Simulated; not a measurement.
The numbers below are computed, except where a source is named.
Tb3+, 62 electrons, occupied as [Kr] 4d10 4f8 5s2 5p5.5 5d0.5 (fractional occupations, a model configuration). Level of theory: Dirac Kohn-Sham, BLYP, spin-unpolarised, spherical densities, point nucleus; open shells are shared between the two j in proportion to 2j + 1 (a radial shooting solver on a logarithmic mesh with Libxc functionals).

Unscreened Slater integrals over Kohn-Sham orbitals (hartree). Large and small components are both included. Empty in this configuration: 6s1/2.

integral            value
F0(5d5/2,5d5/2)   0.41928
F2(5d5/2,5d5/2)   0.22054
F4(5d5/2,5d5/2)   0.14619
F0(5d5/2,5d3/2)   0.42298
F2(5d5/2,5d3/2)   0.22232
G2(5d5/2,5d3/2)   0.22221
G4(5d5/2,5d3/2)   0.14729
F0(5d5/2,4f7/2)   0.53189
F2(5d5/2,4f7/2)   0.13679
F4(5d5/2,4f7/2)  0.067670
G1(5d5/2,4f7/2)  0.066552
G3(5d5/2,4f7/2)  0.053479
G5(5d5/2,4f7/2)  0.040624
F0(5d5/2,4f5/2)   0.53270
F2(5d5/2,4f5/2)   0.13520
F4(5d5/2,4f5/2)  0.066506
G1(5d5/2,4f5/2)  0.064282
G3(5d5/2,4f5/2)  0.052041
G5(5d5/2,4f5/2)  0.039616
F0(5d5/2,6s1/2)   0.33240
G2(5d5/2,6s1/2)  0.097010
F0(5d3/2,5d3/2)   0.42681
F2(5d3/2,5d3/2)   0.22429
F0(5d3/2,4f7/2)   0.54058
F2(5d3/2,4f7/2)   0.14163
G3(5d3/2,4f7/2)  0.056270
G5(5d3/2,4f7/2)  0.042645
F0(5d3/2,4f5/2)   0.54142
F2(5d3/2,4f5/2)   0.14001
G1(5d3/2,4f5/2)  0.068314
G3(5d3/2,4f5/2)  0.054843
F0(5d3/2,6s1/2)   0.33388
G2(5d3/2,6s1/2)  0.093451
F0(4f7/2,4f7/2)    1.1233
F2(4f7/2,4f7/2)   0.52780
F4(4f7/2,4f7/2)   0.32989
F6(4f7/2,4f7/2)   0.23697
F0(4f7/2,4f5/2)    1.1305
F2(4f7/2,4f5/2)   0.53146
F4(4f7/2,4f5/2)   0.33224
G2(4f7/2,4f5/2)   0.53024
G4(4f7/2,4f5/2)   0.33151
G6(4f7/2,4f5/2)   0.23816
F0(4f7/2,6s1/2)   0.37980
G3(4f7/2,6s1/2)  0.017380
F0(4f5/2,4f5/2)    1.1379
F2(4f5/2,4f5/2)   0.53524
F4(4f5/2,4f5/2)   0.33467
F0(4f5/2,6s1/2)   0.38018
G3(4f5/2,6s1/2)  0.017070
F0(6s1/2,6s1/2)   0.29334

Cost: the calculation behind this needed 0.19 s of wall time on one thread (processor not recorded).
